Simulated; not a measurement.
# A barrier at the coupled-cluster level

Start structure (BH$_{4}$Cl$_{2}$OF, singlet), relaxed at PBE0-D4/def2-TZVP:

```
9
angstrom
B -0.1222 0.6842 -0.6066
H -0.5026 -0.3807 -1.0456
Cl 1.2581 1.3562 -1.5427
Cl -1.5182 1.8204 -0.3160
H 0.4633 -0.5889 1.0386
O 0.4225 0.3794 0.8848
H -0.0713 -1.8632 -0.3701
F 0.2554 -2.1988 0.4414
H -0.1849 0.7915 1.5161
```

The step: BHCl₂ ([Cl][BH][Cl]) + H₂O + HF → BHCl₂O ([OH][B]([Cl])[Cl]) + HF + H₂; bonds formed: H2–H7, H5–F8; dative contacts that become bonds: B1–O6; bonds broken: B1–H2, H5–O6, H7–F8. Basis: def2-TZVPP and def2-QZVPP; cores frozen in the correlated methods. Extrapolation: Hartree–Fock as exp(−7.88 √X), correlation as X^−2.97. Energies below are by CCSD(T) at an estimated basis limit (MP2 extrapolated from triple and quadruple zeta, plus CCSD(T) − MP2 in triple zeta).

What are the electronic barrier and the energy of the step, from the start structure to the end structure? (To be estimated.)

By the calculation: Barrier 20.94 kcal/mol; step energy -15.61 kcal/mol (downhill); reverse barrier, their difference, 36.55 kcal/mol. Barrier and step energy count from the start structure, the reverse barrier from the end structure.

The saddle point: One imaginary mode of 1219i cm⁻¹.
```json
{"pair": "B1–O6", "start (Å)": "1.62", "saddle (Å)": "1.48", "end (Å)": "1.35"}
{"pair": "H2–H7", "start (Å)": "1.69", "saddle (Å)": "0.93", "end (Å)": "0.75"}
{"pair": "H5–F8", "start (Å)": "1.73", "saddle (Å)": "1.12", "end (Å)": "0.93"}
{"pair": "B1–H2", "start (Å)": "1.21", "saddle (Å)": "1.37", "end (Å)": "3.68"}
{"pair": "H5–O6", "start (Å)": "0.98", "saddle (Å)": "1.22", "end (Å)": "1.77"}
{"pair": "H7–F8", "start (Å)": "0.94", "saddle (Å)": "1.25", "end (Å)": "2.68"}
```

Zero-point energy (harmonic, PBE0-D4): ZPE is 33.96 kcal/mol at the start and 30.77 kcal/mol at the saddle, so the barrier goes from 20.94 to 17.75 kcal/mol.

No T1 diagnostic of these runs exceeds 0.011.

Labels in which every atom is bracketed show which atoms are joined, not bond orders.

For scale, one of the runs: CCSD(T)/def2-TZVPP, 233 basis functions, launched by `dft run in.yaml --threads 4 --pin off --events-out ev --progress --plain --max-ram 9574MiB`. Time: 88 s of wall clock on 4 CPU threads of an Intel Xeon Platinum 8259CL; the host was shared. Peak host memory: 4.2 GiB.
